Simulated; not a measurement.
All-electron atom: Ac I in [Rn] 6d1 7s2 (the NIST ground configuration).

Method: scalar-relativistic Kohn-Sham, PBE, spin-polarised, spherical densities, point nucleus; open shells are filled with parallel spins first (spin-orbit coupling, left out, can overturn this in heavy ions); computed with a radial shooting solver on a logarithmic mesh with Libxc functionals.

Energy parts (Ry):
total: -51407.7631
kinetic: 59735.4281
electron-nucleus: -129524.9156
Hartree: 19271.3158
exchange-correlation: -889.5913

Orbitals (lengths in bohr, moments of r in powers of bohr; <r^-3> diverges for s and p1/2; r(90%) holds 90 % of the orbital's charge):
\begin{tabular}{lrrrrrr}
orbital & occ. & eigenvalue (Ry) & r(90%) & <r^4> & <r^-3> & <1/r> \\ \hline
1s down & 1 & -7873.517 & 0.0264 & 2.325e-07 & - & 116.0 \\
1s up & 1 & -7873.517 & 0.0264 & 2.325e-07 & - & 116.0 \\
2s up & 1 & -1453.491 & 0.0938 & 0.00003237 & - & 27.31 \\
2s down & 1 & -1453.490 & 0.0938 & 0.00003237 & - & 27.31 \\
2p up & 3 & -1219.923 & 0.0909 & 0.00002864 & 41340 & 23.16 \\
2p down & 3 & -1219.923 & 0.0909 & 0.00002864 & 41340 & 23.16 \\
3s up & 1 & -362.4514 & 0.228 & 0.001146 & - & 10.09 \\
3s down & 1 & -362.4511 & 0.228 & 0.001146 & - & 10.09 \\
3p up & 3 & -297.0743 & 0.238 & 0.001340 & 9898 & 8.908 \\
3p down & 3 & -297.0740 & 0.238 & 0.001340 & 9898 & 8.908 \\
3d up & 5 & -237.6195 & 0.223 & 0.001031 & 1131 & 8.296 \\
3d down & 5 & -237.6190 & 0.223 & 0.001031 & 1131 & 8.296 \\
4s up & 1 & -90.06014 & 0.483 & 0.02367 & - & 4.385 \\
4s down & 1 & -90.05955 & 0.483 & 0.02367 & - & 4.385 \\
4p up & 3 & -68.68791 & 0.524 & 0.03252 & 2553 & 3.884 \\
4p down & 3 & -68.68736 & 0.524 & 0.03252 & 2553 & 3.884 \\
4d up & 5 & -46.24629 & 0.559 & 0.04157 & 263.7 & 3.506 \\
4d down & 5 & -46.24562 & 0.559 & 0.04157 & 263.7 & 3.506 \\
4f up & 7 & -22.10313 & 0.590 & 0.05185 & 57.67 & 3.154 \\
4f down & 7 & -22.10239 & 0.590 & 0.05185 & 57.67 & 3.154 \\
5s up & 1 & -19.31277 & 1.01 & 0.4565 & - & 1.944 \\
5s down & 1 & -19.31046 & 1.01 & 0.4565 & - & 1.944 \\
5p up & 3 & -12.87043 & 1.15 & 0.7582 & 571.3 & 1.679 \\
5p down & 3 & -12.86832 & 1.15 & 0.7583 & 571.2 & 1.679 \\
5d up & 5 & -5.88760 & 1.40 & 1.688 & 46.52 & 1.371 \\
5d down & 5 & -5.88577 & 1.40 & 1.685 & 46.52 & 1.372 \\
6s up & 1 & -2.98585 & 2.28 & 11.83 & - & 0.8175 \\
6s down & 1 & -2.97502 & 2.27 & 11.68 & - & 0.8199 \\
6p up & 3 & -1.48712 & 2.86 & 29.41 & 87.80 & 0.6496 \\
6p down & 3 & -1.46533 & 2.85 & 28.89 & 89.06 & 0.6530 \\
7s up & 1 & -0.30224 & 6.26 & 666.9 & - & 0.2907 \\
7s down & 1 & -0.27366 & 6.40 & 726.8 & - & 0.2856 \\
6d up & 1 & -0.17939 & 5.54 & 417.9 & 2.882 & 0.3668 \\
6d down & 0 & -0.14738 & 5.72 & 483.1 & 2.830 & 0.3621 \\
\end{tabular}

The highest occupied level is 6d up at -2.441 eV. For comparison, the ionisation energy in NIST's Atomic Spectra Database is 5.380 eV (measured). In exact Kohn-Sham theory the highest level is minus the ionisation energy, but local and semilocal functionals leave it too shallow, through self-interaction and a potential that decays too fast; potentials with the right tail come closer.

Time and hardware: the calculation behind this took 0.36 s on one thread (processor not recorded).
